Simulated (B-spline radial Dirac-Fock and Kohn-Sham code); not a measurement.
**Rn³²⁺: scattering cross sections and density moments**

System: the Rn³²⁺ ion, configuration [Kr] 4d10 4f8.

These are calculated numbers from a radial atomic solver; the model is relativistic Hartree-Fock (Dirac-Fock) wave functions, averaged over the configuration.

* Sum of ⟨r⟩: 12.80 bohr
* Sum of ⟨r²⟩: 4.504 bohr²
* Sum of ⟨1/r⟩: 658.35 per bohr
* Langevin diamagnetic susceptibility: -3.57 × 10⁻⁶ cm³/mol
* Lamb shielding (α²/3)Σ⟨1/r⟩: 11690 ppm

Coherent scattering is the Thomson cross section weighted by f₀², without anomalous dispersion; incoherent scattering is Klein-Nishina weighted by S. The Lamb formula is the non-relativistic shielding expression. Electron correlation is left out. A dash stands where the photon energy is too low for the impulse approximation behind that column.

| hν (keV) | coherent (b) | incoherent (b) | incoherent per electron (b) |
| --- | --- | --- | --- |
| 2 | 1909 | – | – |
| 5 | 1762 | – | – |
| 10 | 1373 | 3.857 | 0.0714 |
| 17.4793 | 860.1 | 7.944 | 0.147 |
| 30 | 456.8 | 12.95 | 0.240 |
| 100 | 76.10 | 20.20 | 0.374 |
| 500 | 4.241 | 14.98 | 0.277 |
| 1000 | 1.117 | 11.21 | 0.208 |

Incoherent scattering overtakes coherent scattering between 100 and 500 keV.
